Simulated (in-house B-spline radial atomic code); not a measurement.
RPA and G0W0 for U6+, [Xe] 4f14 5d10 6s2 6p6, as one setting changes: the share of exact exchange in the PBE hybrid start. A dash marks a level of low quasi-particle weight. Computed with an all-electron radial atomic-structure program (B-spline basis): all electrons, scalar-relativistic (spin-free one-electron X2C), finite nucleus, each spin shell either full or empty, empty states to l = 9 with an (l + 1/2)⁻⁴ tail; G0W0 by contour deformation at full frequency.

Without the two-electron picture change, the correlation of inner shells comes somewhat too large for so heavy an element.

Spin-orbit coupling, left out, splits p levels strongly here.

```json
{"share of exact exchange in the PBE hybrid start": "0", "mean-field level (eV)": "-86.23", "G0W0 level (eV)": "6p -93.10", "RPA correlation (Eh)": "-7.9725"}
{"share of exact exchange in the PBE hybrid start": "0.1", "mean-field level (eV)": "-86.99", "G0W0 level (eV)": "6p -93.20", "RPA correlation (Eh)": "-7.9211"}
{"share of exact exchange in the PBE hybrid start": "0.2", "mean-field level (eV)": "?", "G0W0 level (eV)": "?", "RPA correlation (Eh)": "?"}
{"share of exact exchange in the PBE hybrid start": "0.3", "mean-field level (eV)": "-88.53", "G0W0 level (eV)": "6p -93.33", "RPA correlation (Eh)": "-7.8229"}
{"share of exact exchange in the PBE hybrid start": "0.4", "mean-field level (eV)": "-89.30", "G0W0 level (eV)": "6p -93.37", "RPA correlation (Eh)": "-7.7758"}
{"share of exact exchange in the PBE hybrid start": "0.5", "mean-field level (eV)": "-90.06", "G0W0 level (eV)": "6p -93.41", "RPA correlation (Eh)": "-7.7299"}
{"share of exact exchange in the PBE hybrid start": "0.6", "mean-field level (eV)": "-90.83", "G0W0 level (eV)": "6p -93.44", "RPA correlation (Eh)": "-7.6851"}
{"share of exact exchange in the PBE hybrid start": "0.7", "mean-field level (eV)": "-91.60", "G0W0 level (eV)": "6p -93.47", "RPA correlation (Eh)": "-7.6414"}
{"share of exact exchange in the PBE hybrid start": "0.8", "mean-field level (eV)": "?", "G0W0 level (eV)": "?", "RPA correlation (Eh)": "?"}
{"share of exact exchange in the PBE hybrid start": "0.9", "mean-field level (eV)": "-93.14", "G0W0 level (eV)": "6p -93.51", "RPA correlation (Eh)": "-7.5566"}
{"share of exact exchange in the PBE hybrid start": "1", "mean-field level (eV)": "-93.91", "G0W0 level (eV)": "6p -93.52", "RPA correlation (Eh)": "-7.5156"}
```

(1) What belongs in the row for 0.2?

(2) What belongs in the row for 0.8?

(3) At what share of exact exchange does G0W0 leave the highest level unchanged?

## Answers

(1) mean-field level (eV): -87.76; G0W0 level (eV): 6p -93.28; RPA correlation (Eh): -7.8713.

(2) mean-field level (eV): -92.37; G0W0 level (eV): 6p -93.49; RPA correlation (Eh): -7.5986.

(3) Near 0.95, where the shift changes sign (-0.366 eV at 0.9, +0.386 eV at 1).

Cost: 5 timed runs behind this needed 5.3 to 5.7 s of wall time each (median 5.5 s), on one thread (processor not recorded).
